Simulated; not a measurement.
Reactions of `C[O][Ti]([Cl])([O]C)[O]C`.

Calculated with an electronic-structure code (gas phase, PBE0-D4/def2-TZVP geometries, no zero-point term in ΔE). CCSD(T)/CBS is the MP2 limit (def2-TZVPP, def2-QZVPP) plus CCSD(T) − MP2 in def2-TZVPP, frozen cores. This one scheme is used for every species. DFT in def2-TZVPP. B3LYP here is the variant with VWN-RPA as its local correlation; programs differ in this. For Ti outer-core shells are correlated without core-valence functions, which leaves a few kJ/mol of doubt a bond. Scalar relativity is left out up to krypton. Each species was taken in one conformer, which may not be the lowest.

```tsv
reaction	CCSD(T)/CBS(def2) (kcal/mol)
`C[O][Ti]([Cl])([O]C)[O]C` + `O[Si](O)(O)[O][Al]([F])[Cl]` → `C[O][Ti]([O]C)([O]C)[O][Si](O)(O)O` + `[F][Al]([Cl])[Cl]`	5.0
`C[O][Ti]([Cl])([O]C)[O]C` + `[CH3][Al-]1([OH])[O]C=CC=[O+]1` → `C[O][Ti]([OH])([O]C)[O]C` + `[CH3][Al-]1([Cl])[O]C=CC=[O+]1`	3.1
`C[O][Ti]([Cl])([O]C)[O]C` + H₂O → `C[O][Ti]([OH])([O]C)[O]C` + HCl	?
`C[O][Ti]([Cl])([O]C)[O]C` + `CO[SiH2][AlH][CH3]` → `C[O][Ti]([O]C)([O]C)[O]C` + `[CH3][AlH][SiH2]Cl`	5.8
```

Question: Fill in the missing values. (Estimate.)

Answer: Computed: `C[O][Ti]([Cl])([O]C)[O]C` + H₂O → `C[O][Ti]([OH])([O]C)[O]C` + HCl: +13.3 kcal/mol.

Largest T1 diagnostic: 0.022, for `C[O][Ti]([Cl])([O]C)[O]C`.

Wall times of runs on species here (2 to 15 atoms): CCSD(T)/def2-QZVPP single point (3 runs), 0.95 to 16 s each on 2 to 4 threads; PBE0-D4/def2-TZVP vibrational analysis (7 runs), 0.8 s to 5.8 min each on 2 to 4 threads, plus one NVIDIA H100 GPU for 3 of the runs. They ran on various AMD EPYC and Intel Xeon processors (where recorded). Some hosts and some GPUs were shared with other jobs. The program was a development build.
